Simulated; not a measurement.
Z-matrix (Å, degrees):
```
C
C 1 1.516
H 1 1.094 2 110.8
H 1 1.093 2 111.0 3 -119.6
H 1 1.092 2 110.5 3 119.6
N 2 1.453 1 111.2 3 -62.0
H 2 1.096 1 109.2 3 179.0
H 2 1.102 1 109.2 3 63.4
Ge 6 1.839 2 118.3 1 -170.1
H 6 1.012 2 111.2 1 56.9
H 9 1.537 6 107.0 2 63.5
H 9 1.549 6 113.3 2 -56.0
H 9 1.536 6 107.2 2 -176.9
```

Total charge 0; spin multiplicity 1.

(1) List the PBE0/def2-TZVPP orbital energies in eV. (An estimate is asked.)

## Answers

(1) The calculation gave: Occupied: -10859.81, -1358.06, -1207.88, -1207.87, -1207.87, -390.85, -278.83, -277.80, -170.82, -120.61, -120.60, -120.59, -33.51, -33.45, -33.44, -33.38, -33.37, -24.45, -20.43, -17.05, -15.44, -13.28, -12.29, -11.87, -10.44, -10.21, -9.52, -9.42, -9.23, -6.65. Lowest empty: 0.60, 1.41, 1.75, 1.82, 2.14, 2.32, 2.91, 3.32.
